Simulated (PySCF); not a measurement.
# NQR parameters of SMILES [CH3][Sn]([CH3])([CH3])[c]1cccnc1, C₈H₁₃NSn

Atom-mapped SMILES (the numbers label the heavy atoms): `[CH3:1][Sn:2]([CH3:3])([CH3:4])[c:5]1[cH:6][cH:7][cH:8][n:9][cH:10]1` (H(Xn): hydrogen on atom n).

Calculated values (PySCF integrals, density fitting): field gradients with picture change, PBE/pcSseg-1 (x2c-TZVPall-2c with s functions decontracted on Sn), 2c X2C, spin–orbit coupling included (SNSO), no solvent, Gaussian nuclear model, PBE0-D3(BJ)/def2-SVP geometry.

Quadrupole moments (barn): 14N 0.02044.

Q: Give Vzz, the asymmetry η and eQq/h.

A: 
```csv
nucleus,atoms,Vzz (au),η,eQq/h (MHz)
14N,N9,-1.095,0.36,-5.26
```

Q: What do the heavy atoms' gradients become without picture change?

A: 
```
atoms  with picture change  without
  Sn2                0.486    0.531
```

Vzz in au. Without picture change the untransformed operator acts on decoupled orbitals, whose amplitude near the nucleus is too large.

The PySCF run behind this (23 atoms in its input) took 3.2 min (wall time) on one thread of Arm Neoverse V2, with a peak memory of 1.8 GiB. The host was shared, so the time is rough.
